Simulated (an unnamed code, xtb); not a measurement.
One start relaxed at several levels (xtb for GFN2-xTB, else the unnamed code in def2-TZVP; the unnamed code runs restricted): C2H8F2Si2 (intended: SMILES CC[SiH2][SiH](F)F), bond C1-C2 stretched by 0.9 A.

```xyz
14

C      0.2550    -2.0886     1.9393
C     -0.6731    -0.3289     0.5569
Si     0.6355     0.3945    -0.5710
Si    -0.2768     2.0062    -1.8171
F     -1.5298     1.3582    -2.7408
F      0.8958     2.6595    -2.8374
H      0.6507    -2.9106     1.3051
H      1.0719    -1.6889     2.5774
H     -0.5391    -2.5001     2.5972
H     -1.4969    -0.7384    -0.0647
H     -1.0773     0.4786     1.2027
H      1.7252     0.9592     0.2386
H      1.1668    -0.6599    -1.4472
H     -0.8080     3.0590    -0.9389
```
Charge 0, spin multiplicity 1.

Bonds are judged by distance (1.2 times the sum of covalent radii, 1.32 for bridging hydrogen, 1.5 where pieces are held stiffly; atoms across a flat four-ring of two O, N, S or halogen bridges, and doubly bridged s-block atoms, are not joined).

```csv
level,first stationary point,lowering from it (kcal/mol),final structure,point group,C–C bonds (Å),C–Si bonds (Å),F–Si bonds (Å),lowest mode (cm⁻¹),"rough cost (core-s, shared machine)"
GFN2-xTB,very flat minimum (lowest mode 12 cm⁻¹; its symmetry is not resolved),0.0,same bonds,C1,1.523,1.904,1.605 to 1.606,12,-
PBE,minimum,0.0,same bonds,C1,1.536,1.895,1.615 to 1.617,34,600
B3LYP (VWN5),minimum,0.0,same bonds,C1,1.536,[?],[?],35,1000
```

Q: Estimate the withheld B3LYP (VWN5) entries.

A: 
- B3LYP (VWN5), C–Si bonds (Å): 1.890
- B3LYP (VWN5), F–Si bonds (Å): 1.602 to 1.604
